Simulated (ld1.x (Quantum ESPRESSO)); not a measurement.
# BP86 ultrasoft dataset for Zr, scalar-relativistic all-electron reference.

ld1.x (Quantum ESPRESSO) 7.5 input, shortened:

```
&input
   title='Zr', zed=40., rel=1, dft='BP', iswitch=3,
   config='[Kr] 4d2 5s2 5p0'
 /
 &inputp
   pseudotype=3, tm=.true., lloc=-1, rcloc=1.35,
   nlcc=.true., new_core_ps=.true.
 /
6
4S  1  0   2.00   0.00  1.55  1.75  0.0
5S  2  0   2.00   0.00  1.55  1.75  0.0
4P  2  1   6.00   0.00  1.90  2.05  0.0
5P  3  1   0.00   0.00  1.90  2.05  0.0
4D  3  2   2.00   0.00  1.42  1.50  0.0
4D  3  2   0.00   1.30  1.42  1.50  0.0
 &test
   configts(1)='4s2 4p6 4d2 5s2 5p0'
 /
```

Calculated quality:

| Quantity | Value |
| --- | --- |
| Configuration tests | test run stopped at test 7 of 7 (negative rho) |
| Lowest eigenvalue of the overlap operator | -0.03 (p channel); it is negative, so in a basis up to 400 Ry S is not positive definite and the file is unfit for use |

A Bessel basis up to 400 Ry misses an occupied level by 0.96 Ry, so cutoffs and ghosts were not judged. Its overlap operator is not positive definite in a basis up to 400 Ry (lowest eigenvalue p -0.03), so the file is unfit for use: the generalised eigenproblem breaks down once the basis is large enough, and its test numbers describe a broken file. The potential misses its own reference levels by up to 1.1 eV, so it is not fit for use.

Generation and tests took about 2.4 s on one core of a shared server CPU.
